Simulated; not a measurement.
**Relaxing a trial structure of CHClSi2**

The starting geometry of this gas-phase singlet was optimised with GFN2-xTB.

```yaml
atoms:
  - { symbol: C, position_ang: [0.3232, 0.1504, 0.9648] }
  - { symbol: Cl, position_ang: [0.0625, -1.6788, -1.4352] }
  - { symbol: Si, position_ang: [-1.3593, 0.1071, 0.3587] }
  - { symbol: Si, position_ang: [1.5550, -0.8794, 0.0626] }
  - { symbol: H, position_ang: [0.6411, 0.7423, 1.8165] }
```

Q: Predict what becomes of its bonds when it is optimised with r2SCAN-D4/def2-SVP.

A: A new bond forms, giving a structure with Cl2 bridging Si3 and Si4, given below by its coordinates. Contacts that close: Cl2–Si3 (2.90 → 2.41 Å).

The energy falls by 0.20 eV over 10 steps:

| step | E − E(last) (eV) |
| --- | --- |
| 1 | 0.201 |
| 2 | 0.076 |
| 3 | 0.052 |
| 4 | 0.025 |
| 5 | 0.013 |
| 6 | 0.000 |
| 7 | 0.000 |
| 8 | 0.000 |
| 9 | 0.000 |
| 10 | 0.000 |

Final geometry (Å):

```xyz
5

C     0.4105    0.2312    0.8982
Cl   -0.1211   -1.4509   -1.4471
Si   -1.2113   -0.2016    0.2960
Si    1.5419   -0.9712    0.2243
H     0.6024    0.8342    1.7960
```

Frequencies at the end are all real (lowest 120 cm⁻¹). Run with an electronic-structure code, 30 s on 1 thread of Arm Neoverse V1 (shared host).
